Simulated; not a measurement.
Neutral darmstadtium, 110 electrons, occupied as [Rn] 5f14 6d9 7s1 (a chosen configuration; the ground configuration is not known).

Calculated with a radial shooting solver on a logarithmic mesh with Libxc functionals: Dirac Kohn-Sham, HCTH/407, spin-unpolarised, spherical densities, finite nucleus; open shells fill j = l - 1/2 first; Fermi nuclear charge, rms radius 6.05 fm (estimated from 0.836 A^(1/3) + 0.57 fm).

Energy parts (eV):
total: -1226734.18
kinetic: 1715147.35
electron-nucleus: -3364132.06
Hartree: 441240.19
exchange-correlation: -18989.66

Orbitals (lengths in bohr, moments of r in powers of bohr; <r^-3> diverges for s and p1/2; r(max) is where P^2 peaks; r(90%) holds 90 % of the orbital's charge):
[
 {"orbital": "1s1/2", "occ.": "2", "eigenvalue (eV)": "-182144.8", "<r^2>": "0.0001505", "r(max)": "0.005548", "<r^-3>": "-", "r(90%)": "0.0193"},
 {"orbital": "2s1/2", "occ.": "2", "eigenvalue (eV)": "-36690.13", "<r^2>": "0.002142", "r(max)": "0.03589", "<r^-3>": "-", "r(90%)": "0.0673"},
 {"orbital": "2p1/2", "occ.": "2", "eigenvalue (eV)": "-35740.27", "<r^2>": "0.001389", "r(max)": "0.02368", "<r^-3>": "-", "r(90%)": "0.0569"},
 {"orbital": "2p3/2", "occ.": "4", "eigenvalue (eV)": "-25959.49", "<r^2>": "0.002536", "r(max)": "0.03533", "<r^-3>": "69090", "r(90%)": "0.0743"},
 {"orbital": "3s1/2", "occ.": "2", "eigenvalue (eV)": "-9776.306", "<r^2>": "0.01411", "r(max)": "0.1031", "<r^-3>": "-", "r(90%)": "0.164"},
 {"orbital": "3p1/2", "occ.": "2", "eigenvalue (eV)": "-9308.711", "<r^2>": "0.01233", "r(max)": "0.09382", "<r^-3>": "-", "r(90%)": "0.156"},
 {"orbital": "3p3/2", "occ.": "4", "eigenvalue (eV)": "-6953.544", "<r^2>": "0.01830", "r(max)": "0.1164", "<r^-3>": "18620", "r(90%)": "0.188"},
 {"orbital": "3d3/2", "occ.": "4", "eigenvalue (eV)": "-6213.683", "<r^2>": "0.01341", "r(max)": "0.08811", "<r^-3>": "3373", "r(90%)": "0.166"},
 {"orbital": "3d5/2", "occ.": "6", "eigenvalue (eV)": "-5801.116", "<r^2>": "0.01493", "r(max)": "0.09370", "<r^-3>": "2280", "r(90%)": "0.175"},
 {"orbital": "4s1/2", "occ.": "2", "eigenvalue (eV)": "-2757.049", "<r^2>": "0.06353", "r(max)": "0.2282", "<r^-3>": "-", "r(90%)": "0.340"},
 {"orbital": "4p1/2", "occ.": "2", "eigenvalue (eV)": "-2528.728", "<r^2>": "0.06168", "r(max)": "0.2224", "<r^-3>": "-", "r(90%)": "0.337"},
 {"orbital": "4p3/2", "occ.": "4", "eigenvalue (eV)": "-1862.177", "<r^2>": "0.08591", "r(max)": "0.2640", "<r^-3>": "5412", "r(90%)": "0.396"},
 {"orbital": "4d3/2", "occ.": "4", "eigenvalue (eV)": "-1504.346", "<r^2>": "0.08176", "r(max)": "0.2499", "<r^-3>": "956.6", "r(90%)": "0.393"},
 {"orbital": "4d5/2", "occ.": "6", "eigenvalue (eV)": "-1394.367", "<r^2>": "0.08873", "r(max)": "0.2607", "<r^-3>": "623.6", "r(90%)": "0.409"},
 {"orbital": "4f5/2", "occ.": "6", "eigenvalue (eV)": "-923.5207", "<r^2>": "0.07647", "r(max)": "0.2135", "<r^-3>": "168.8", "r(90%)": "0.392"},
 {"orbital": "4f7/2", "occ.": "8", "eigenvalue (eV)": "-891.3725", "<r^2>": "0.07954", "r(max)": "0.2181", "<r^-3>": "153.4", "r(90%)": "0.399"},
 {"orbital": "5s1/2", "occ.": "2", "eigenvalue (eV)": "-696.2555", "<r^2>": "0.2476", "r(max)": "0.4557", "<r^-3>": "-", "r(90%)": "0.662"},
 {"orbital": "5p1/2", "occ.": "2", "eigenvalue (eV)": "-595.0828", "<r^2>": "0.2575", "r(max)": "0.4603", "<r^-3>": "-", "r(90%)": "0.679"},
 {"orbital": "5p3/2", "occ.": "4", "eigenvalue (eV)": "-406.9704", "<r^2>": "0.3564", "r(max)": "0.5393", "<r^-3>": "1518", "r(90%)": "0.798"},
 {"orbital": "5d3/2", "occ.": "4", "eigenvalue (eV)": "-258.9654", "<r^2>": "0.4063", "r(max)": "0.5591", "<r^-3>": "240.5", "r(90%)": "0.863"},
 {"orbital": "5d5/2", "occ.": "6", "eigenvalue (eV)": "-231.9939", "<r^2>": "0.4422", "r(max)": "0.5818", "<r^-3>": "153.3", "r(90%)": "0.901"},
 {"orbital": "6s1/2", "occ.": "2", "eigenvalue (eV)": "-117.7412", "<r^2>": "1.063", "r(max)": "0.9129", "<r^-3>": "-", "r(90%)": "1.38"},
 {"orbital": "6p1/2", "occ.": "2", "eigenvalue (eV)": "-82.4660", "<r^2>": "1.233", "r(max)": "0.9623", "<r^-3>": "-", "r(90%)": "1.49"},
 {"orbital": "5f5/2", "occ.": "6", "eigenvalue (eV)": "-59.0959", "<r^2>": "0.6432", "r(max)": "0.6333", "<r^-3>": "29.50", "r(90%)": "1.12"},
 {"orbital": "5f7/2", "occ.": "8", "eigenvalue (eV)": "-53.6829", "<r^2>": "0.6763", "r(max)": "0.6462", "<r^-3>": "26.25", "r(90%)": "1.15"},
 {"orbital": "6p3/2", "occ.": "4", "eigenvalue (eV)": "-45.6578", "<r^2>": "1.885", "r(max)": "1.162", "<r^-3>": "273.7", "r(90%)": "1.86"},
 {"orbital": "7s1/2", "occ.": "1", "eigenvalue (eV)": "-8.0145", "<r^2>": "8.099", "r(max)": "2.218", "<r^-3>": "-", "r(90%)": "3.96"},
 {"orbital": "6d3/2", "occ.": "4", "eigenvalue (eV)": "-7.4417", "<r^2>": "3.936", "r(max)": "1.437", "<r^-3>": "23.48", "r(90%)": "2.81"},
 {"orbital": "6d5/2", "occ.": "5", "eigenvalue (eV)": "-4.9839", "<r^2>": "4.903", "r(max)": "1.536", "<r^-3>": "13.16", "r(90%)": "3.17"},
 {"orbital": "7p1/2", "occ.": "0", "eigenvalue (eV)": "-2.3676", "<r^2>": "16.37", "r(max)": "2.781", "<r^-3>": "-", "r(90%)": "5.81"}
]

The highest occupied level is 6d5/2 at -4.984 eV. The density falls to 0.001 e/bohr^3 at r = 4.45 bohr. The electron density at the nucleus is 2.914e+07 e/bohr^3. Summed over all electrons, <r^2> = 79.31 bohr^2, which gives a Langevin (diamagnetic) susceptibility term of -62.8 x 10^-6 cm^3/mol.

Run time: the run behind this took 0.17 s of wall time on one thread (processor not recorded).
